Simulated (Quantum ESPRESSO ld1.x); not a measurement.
Task: Pa, configuration [Rn] 5f2 6d2 7s1 (not the ground configuration). Calculated with ld1.x of Quantum ESPRESSO 7.5: scalar-relativistic Kohn-Sham, LDA (Slater exchange, Perdew-Wang correlation), spin-polarised, spherical densities, point nucleus; open shells are filled with parallel spins first. Some entries of the table are withheld. Estimate them.

orbital  occ.  eigenvalue (hartree)  <r^2> (bohr^2)
1s up       1              -4151.55       0.0002697
1s down     1              -4151.55       0.0002697
2s up       1              -772.990        0.004037
2s down     1              -772.989        0.004037
2p up       3              -644.421        0.003593
2p down     3              -644.420        0.003593
3s up       1              -194.365         0.02587
3s down     1              -194.360         0.02587
3p up       3              -158.597         0.02765
3p down     3              -158.591         0.02765
3d up       5              -127.095         0.02300
3d down     5              -127.090         0.02300
4s up       1              -49.0917          0.1199
4s down     1              -49.0868          0.1199
4p up       3              -37.4065          0.1398
4p down     3              -37.4020          0.1398
4d up       5              -25.4953          0.1528
4d down     5              -25.4903          0.1528
4f up       7              -12.7959          0.1540
4f down     7              -12.7892          0.1539
5s up       1              -10.8026          0.5193
5s down     1              -10.7813          0.5185
5p up       3              -7.20883          0.6624
5p down     3              -7.18159          0.6610
5d up       5              -3.39964          0.9357
5d down     5              -3.36515          0.9325
6s up       1              -1.66860           2.544
6s down     1              -1.62064           2.535
6p up       3              -0.81297           3.957
6p down     3              -0.76179           3.926
7s up       1              -0.16161           19.05
7s down     0              -0.11144           21.91
6d up       2                   (1)           13.73
5f up       2              -0.07580           3.577
6d down     0                   (2)           17.55
5f down     0              -0.02795           3.613

Result: 
(1) 6d up eigenvalue (hartree): -0.09019
(2) 6d down eigenvalue (hartree): -0.03762

Run time: the run behind this needed 1.2 s of wall time on one thread (processor not recorded).
